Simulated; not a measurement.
A made-up structure of CHBFSi, doublet:

```
5
angstrom
B 0.4005 -0.5506 0.2448
Si -0.1818 -1.0460 -1.3093
C -0.4271 0.5964 -0.2527
F 1.1267 -0.6935 1.4800
H -0.8120 1.5685 -0.0785
```

It is relaxed with PBE-D4/def2-SVP and then PBE0-D4/def2-TZVP. Atoms count as bonded within 1.22 times the sum of their covalent radii (H–H: 0.88 Å). The end point is not checked to be a true minimum.

(1) Does its bonding change? (A judgement: the text doesn't fix the answer.)

## Answers

(1) Computed: No: no bond forms or breaks.

Where it ends: The first stage lowers the energy by 1.34 eV in 8 steps. It ends as CHBFSi ([F][B]1[CH][Si]1):
```json
{"atom": "B1", "x (Å)": "0.4426", "y (Å)": "-0.4283", "z (Å)": "0.4373"}
{"atom": "Si2", "x (Å)": "-0.2913", "y (Å)": "-0.9118", "z (Å)": "-1.3916"}
{"atom": "C3", "x (Å)": "-0.4088", "y (Å)": "0.4755", "z (Å)": "-0.3300"}
{"atom": "F4", "x (Å)": "1.1499", "y (Å)": "-0.7312", "z (Å)": "1.4888"}
{"atom": "H5", "x (Å)": "-0.7861", "y (Å)": "1.4706", "z (Å)": "-0.1202"}
```

Labels in which every atom is bracketed show which atoms are joined, not bond orders.

For scale, one of the runs: PBE0-D4/def2-TZVP relaxation, 136 basis functions, launched by `dft run in.yaml --threads 2 --pin off --events-out ev --progress --plain --max-ram 4352MiB`. Hardware: 2 CPU threads of an Intel Xeon, shared host. Wall time about 21 s.
